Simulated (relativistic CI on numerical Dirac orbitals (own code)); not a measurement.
**Fm I: what numerical and physical settings do to a radial Dirac CI calculation**

Reference input:

```
atom Fm  Z=100  charge=0  electrons=100
nucleus A=257  rms_radius_fm=5.8852
hamiltonian dirac-coulomb  breit=on  qed=on  c_scale=1
orbitals kli  potential=per-configuration
slater_scale 1
correlation none
mixing on
grid step=0.0125 r_max=323.6
scf mixing=0.4 start=green max_iterations=150 tolerance=2e-08 node_fill=0.05
configurations
  [Rn] 5f12 7s2
end
```

Computed lowest total energy -34775.78570 Ha, first excitation 4043.0 cm⁻¹, 15 SCF steps. Runs with settings changed; * marks those that are bad on purpose:

```tsv
Changed	Outcome	Lowest level	ΔE (Ha)	First excitation (cm⁻¹)	SCF steps	Message
Breit term off	converged	5f¹² ³H6	-51.2	3971.0	15	
Breit term off, iteration limit 30	converged	5f¹² ³H6	-51.2	3971.0	15	
node fill of the KLI weights 0	converged	5f¹² ³H6	0.0224	4076.7	15	
iteration limit 20	converged	5f¹² ³H6	0	4043.0	15	
SCF mixing 0.001 *	not converged				91	SCF of 1s2 2s2 2p6 3s2 3p6 3d10 4s2 4p6 4d10 4f14 5s2 5p6 5d10 5f12 6s2 6p6 7s2 did not converge
SCF tolerance 0.01 *	converged	5f¹² ³H6	-0.000477	4051.1	8
```

With so few configurations and no correlation, terms lie too far apart (by 10 to 50 % near neutrality), their order can be wrong, and levels of other configurations are missing.
